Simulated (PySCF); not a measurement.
## Checking a proposed structure

A compound C$_{7}$H$_{5}$FO gives the data below (simulated from a calculation) and was assigned the structure `O=Cc1ccccc1F`.

13C{1H} NMR (computed): δ 195.5 (CH), 177.4 (C), 140.6 (CH, 2C), 138.9 (C), 121.9 (CH, 2C).

1H NMR (500 MHz, computed): δ 10.27 (s, 1H), 8.23 (m, 2H), 7.40 (m, 2H).

Computed data (PySCF 2.14.0 with density-fitted response routines): coordinates at the PBE0-D3(BJ)/def2-TZVP level, B97-2/pcSseg-2 with gauge-including orbitals. One computed conformer, rapidly exchanging positions averaged, no relativistic terms, in vacuum.

Shifts are taken against calculated references (same method and geometry level): 1H (σ = 31.64 ppm), 13C (σ = 185.38 ppm) against TMS.

Q: Compare with the shifts computed for the proposed structure, pairing carbons in order of shift.

A: Structure with atom numbers: `[O:1]=[CH:2][c:3]1[cH:4][cH:5][cH:6][cH:7][c:8]1[F:9]`. Each H is labelled by its parent atom.

| atom | computed for proposal | given list | difference |
| --- | --- | --- | --- |
| C2 | 192.4 | 195.5 | -3.1 |
| C8 | 176.6 | 177.4 | -0.8 |
| C6 | 143.4 | 140.6 | +2.8 |
| C4 | 136.8 | 140.6 | -3.8 |
| C3 | 130.2 | 138.9 | -8.7 |
| C5 | 130.0 | 121.9 | +8.1 |
| C7 | 122.1 | 121.9 | +0.2 |

The rms difference is 5.0 ppm and the largest -8.7 ppm at C3 (substituted aromatic carbon). The proposal also would give 7 carbon signals, not 5. The proposal doesn't fit.

Q: Which isomer fits?

A: `c1c(C=O)ccc(F)c1`.

- Carbon types of the structure: 2 × C, 5 × CH, which accounts for all hydrogens.
- δC 195.5: aldehyde carbonyl carbon; low-lying n→π* states of the double bond to the heteroatom give a large paramagnetic term (-257 ppm).
- δC 177.4: aromatic carbon bearing fluorine; σ withdrawal by the attached heteroatom moves it downfield of the ring CH carbons.
- δC 138.9: substituted aromatic carbon.
- δH 10.27: hydrogen on an aldehyde carbonyl carbon; the C=O anisotropy and electron withdrawal place aldehyde protons far downfield.

The shifts were computed for this structure.

Splittings by 19F in the carbon and heteronuclear signals aren't shown, as no couplings were computed. Shifts are as computed. Against solution values, carbons near 30 ppm lie about +3 ppm off and those near 130 ppm about +7 ppm. Of 1309 compounds with measured shifts, 239 miss one by over three times the rms of a fit or turn the order of signals round; such compounds aren't used in these exercises. Multiplicities follow the n + 1 count of equivalent neighbours, as no J values were calculated; m marks all less simple cases, F and P coupling included.

Of two timed runs behind this (B97-2/pcSseg-2 NMR shielding; inputs of 14 atoms), the shorter took 45 s of wall time and the longer 2.5 min, on 2 threads of Intel Xeon Platinum 8375C or Intel Xeon at 2.5 GHz. The hosts were shared with other jobs, which can slow a run.
